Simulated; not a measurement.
Reactions of C$_{4}$H$_{7}$Br, SMILES `CC=C(C)Br`.

Gas-phase electronic energies from the program, PBE0-D4/def2-TZVP geometries. CCSD(T)/CBS adds triple-zeta CCSD(T) − MP2 to the extrapolated MP2 energy (def2 sets, frozen cores). This one scheme is used for every species, atoms too. Double bonds are as drawn, so ΔE can hold a change between cis and trans. No spin–orbit coupling; open shells (•) take unrestricted orbitals. Spin–orbit coupling would lower the free atoms: a little for C; clearly for Br. def2 core potentials past Kr. For Br, I outer-core shells are correlated without core-valence functions, so the limit isn't a true one: a few kJ/mol of doubt a bond, and 10 to 20 or more in all where bonds break to atoms. Scalar relativity is left out up to krypton. One conformer a species, not always the lowest.

Problem. Order these by ΔE at CCSD(T)/CBS, lowest first. (Estimate.)
A. `C/C=C(\C)Br` + H–F → `C/C=C(/C)F` + HBr
B. `C/C=C(\C)Br` + H₂O → `C/C=C(\O)Br` + CH₄
C. `C/C=C(\C)Br` → Br• + 4 C• + 7 H•
D. `C/C=C(\C)Br` + `[AlH3]` → `C/C(Br)=[CH]\[AlH2]` + CH₄
E. `C/C=C(\C)Br` + HI → `C/C=C(\C)I` + HBr
F. `C/C=C(\C)Br` + H–F → `C/C(Br)=C\F` + CH₄

Solution. D (-63.7 kJ/mol), E (-9.6 kJ/mol), A (+19.0 kJ/mol), B (+33.7 kJ/mol), F (+48.8 kJ/mol), C (+4712.4 kJ/mol).

Largest T1 diagnostic: 0.011, for `C/C=C(/C)F`.

Wall times of runs on species here (2 to 12 atoms): PBE0-D4/def2-TZVP vibrational analysis (9 runs), 0.8 s to 3.1 min each; PBE0-D4/def2-TZVP relaxation (12 runs), 0.76 to 45 s each. They ran on 2 to 4 threads of various AMD EPYC, Arm Neoverse and Intel Xeon processors (where recorded). Some hosts were shared, so the times are rough. The program was a development build.
